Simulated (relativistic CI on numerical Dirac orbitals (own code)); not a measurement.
# Radial parameters of At XXXIV

These numbers are calculated, not measured: Dirac-Coulomb-Breit CI, separate exchange-only KLI orbitals for each configuration, model QED (radiative potential, 1s self-energy scaled to tabulated hydrogen-like ionisation energies), unscaled Slater integrals (own radial code, finite nucleus).

Slater integrals F^k, G^k are unscaled and averaged over j, outside the closed core [Ar] 3d10 4p6 4d10; ζ comes from projecting the Hamiltonian with its Breit term on Σ l·s of the shell.

- 4s2 4f6: F^2(4f,4f) = 292740, F^4(4f,4f) = 190880, F^6(4f,4f) = 139610, ζ(4f) = 18739 cm⁻¹; <r>(4f) = 0.3585, <r^2>(4f) = 0.1472 (bohr units).
- 4s2 4f5 5s: F^2(4f,4f) = 295310, F^4(4f,4f) = 192660, F^6(4f,4f) = 140940, ζ(4f) = 19115, G^3(4f,5s) = 39686 cm⁻¹; <r>(4f) = 0.3558, <r^2>(4f) = 0.145, <r>(5s) = 0.6441, <r^2>(5s) = 0.4626 (bohr units).
- 4s2 4f5 5p: F^2(4f,4f) = 295480, F^4(4f,4f) = 192780, F^6(4f,4f) = 141030, ζ(4f) = 19157, F^2(4f,5p) = 119480, G^2(4f,5p) = 34997, G^4(4f,5p) = 33592, ζ(5p) = 306700 cm⁻¹; <r>(4f) = 0.3557, <r^2>(4f) = 0.1448, <r>(5p) = 0.6813, <r^2>(5p) = 0.5196 (bohr units).

Averages of the first 5 configurations, taken without configuration mixing, which lowers the lowest level and can move excited configurations by several eV; other configurations of the list can lie among them:

```csv
Configuration,Parity,States,Average energy above the lowest level (eV)
4s2 4f6,even,3003,40.6
4s2 4f5 5s,odd,4004,251.2
4s2 4f5 5p,even,12012,349.0
4s 4f7,odd,6864,889.5
4s2 4f5 6s,odd,4004,664.9
```

The run behind this took 1.1 s (wall time) on one thread (processor not recorded).
